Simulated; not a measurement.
Reaction (formal exchange of groups at the Sn–O bond): `[OH][SnH2][F]` + `CCF` → `C[CH](F)[SnH2][F]` + H₂O

Program: an electronic-structure code. Geometries: PBE0-D4/def2-TZVP. ΔE: electronic, gas phase. CBS: MP2 limit from def2 TZ/QZ plus the TZ coupled-cluster correction, frozen cores. This one scheme is used for every species. Functionals use def2-TZVPP. def2 core potentials past Kr. For Sn outer-core shells are correlated without core-valence functions, which leaves a few kJ/mol of doubt a bond. One conformer a species, not always the lowest.

```json
{"level": "PBE0-D4", "ΔE (kJ/mol)": "57.8"}
{"level": "ωB97M-V", "ΔE (kJ/mol)": "62.2"}
{"level": "B2PLYP", "ΔE (kJ/mol)": "70.1"}
{"level": "HF/def2-TZVPP", "ΔE (kJ/mol)": "86.1"}
{"level": "MP2/def2-TZVPP", "ΔE (kJ/mol)": "62.3"}
{"level": "SCS-MP2/def2-TZVPP", "ΔE (kJ/mol)": "68.1"}
{"level": "HF/CBS(def2)", "ΔE (kJ/mol)": "87.8"}
{"level": "CCSD/CBS(def2)", "ΔE (kJ/mol)": "62.6"}
```

**Question.** What does CCSD(T)/CBS give? (Estimate.)

**Answer.** The program gave: +60.3 kJ/mol. The listed levels differ from it by -2.5, 1.9, 9.8, 25.8, 2.0, 7.8, 27.5, 2.3 kJ/mol.

Largest T1 diagnostic among the species: 0.014.

In def2-TZVPP, CCSD(T) changes the Hartree–Fock value by −24.4 kJ/mol (the triples alone add −2.3 kJ/mol) and MP2 changes it by −23.8 kJ/mol. The D4 term adds −8.0 kJ/mol with B3LYP and −4.5 kJ/mol with PBE0; it sums over pairs of atoms, weighted by their polarisabilities, and B3LYP, whose exchange is more repulsive, gets the larger term.

B3LYP here is the variant with VWN-RPA as its local correlation; programs differ in this.

CCSD(T)/CBS has its own doubt, a few kJ/mol and more with outer-core shells, so smaller differences from it don't rank the levels.

Wall times of runs on species here (3 to 11 atoms): PBE0-D4/def2-TZVPP single point (4 runs), 0.2 to 3.4 s each on 2 to 4 threads; wB97M-V/def2-TZVPP single point (4 runs), 0.55 to 14 s each on 2 to 4 threads; CCSD(T)/def2-TZVPP single point (4 runs), 0.3 s to 6.6 min each on 2 to 4 threads, plus one NVIDIA H100 GPU for one of the runs; PBE0-D4/def2-TZVP vibrational analysis (3 runs), 0.8 to 45 s each on 2 threads. They ran on AMD EPYC 7R13 or Arm Neoverse V1 (where recorded). Some hosts and some GPUs were shared, so the times are rough. The program was a development build.
